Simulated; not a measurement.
Cost and result for the atomization energy of `[OH][AlH][CH2]N[SiH3]` (13 atoms, 12 bonds).

Z-matrix (Å, degrees):
```
C
Al 1 1.994
N 1 1.467 2 108.1
H 1 1.098 2 107.7 3 -118.2
H 1 1.099 2 112.3 3 124.9
O 2 1.704 1 118.8 3 76.8
H 2 1.582 1 124.1 3 -117.1
Si 3 1.701 1 117.1 2 37.6
H 3 1.009 1 115.8 2 -169.0
H 6 0.955 2 122.8 1 -11.8
H 8 1.484 3 112.7 1 -155.6
H 8 1.518 3 102.2 1 -37.8
H 8 1.491 3 118.3 1 76.1
```

Charge 0, multiplicity 1. The geometry is a stationary point of PBE0-D4/def2-TZVP. It is one conformer, not always the lowest. Program: an electronic-structure code. All runs use 4 threads of an Arm Neoverse V1 on a shared host. Times are those of one run each, without the atoms' runs, and a repeat can differ threefold. Electronic energies, without spin–orbit coupling; frozen cores. CCSD(T)/CBS adds CCSD(T) − MP2 in def2-TZVPP to the MP2 limit, and its time is that of the two runs behind it. T1 = 0.012. B3LYP takes the VWN-RPA correlation (the form of Gaussian; ORCA's B3LYP/G).

CCSD(T)/CBS is a level of theory with its own doubt, some kJ/mol a heavy atom from the limit and from the frozen cores, so smaller differences don't rank the functionals.

```csv
level,functions,wall time,atomization (kcal/mol),difference from CCSD(T)/CBS,per bond
PBE-D4/def2-TZVPP (with forces),289,3.7 s,1058.9,3.4,0.3
PBE0-D4/def2-TZVPP,289,4.6 s,1043.4,-12.1,-1.0
B3LYP-D4/def2-TZVPP (with forces),289,7.5 s,1052.3,-3.2,-0.3
r2SCAN-D4/def2-TZVPP (with forces),289,8 s,1051.0,-4.5,-0.4
B2PLYP/def2-TZVPP,289,8 s,1039.5,-16.0,-1.3
ωB97X-V/def2-TZVPP,289,12 s,1058.0,2.5,0.2
ωB97M-V/def2-TZVPP (with forces),289,18 s,1056.6,1.1,0.1
MP2/def2-QZVPP,551,38 s,1053.9,-1.6,-0.1
CCSD(T)/def2-TZVPP,289,4.9 min,1024.6,-30.9,-2.6
CCSD(T)/CBS(def2),–,5.5 min,1055.5,0.0,0.0
```

From PBE to PBE0 (25 % exact exchange), in def2-TZVPP and without D4, the atomization energy moves by −14.5 kcal/mol: exact exchange takes away binding that semilocal exchange gives to molecules. The D4 term adds +10.9 kcal/mol with B3LYP and +5.7 kcal/mol with PBE0; it sums over pairs of atoms, weighted by their polarisabilities, and B3LYP, whose exchange is more repulsive, gets the larger term. In def2-TZVPP, CCSD(T) changes the Hartree–Fock value by +268.7 kcal/mol (the triples alone add +13.7 kcal/mol) and MP2 changes it by +279.4 kcal/mol; breaking electron pairs costs correlation energy, which Hartree–Fock lacks.
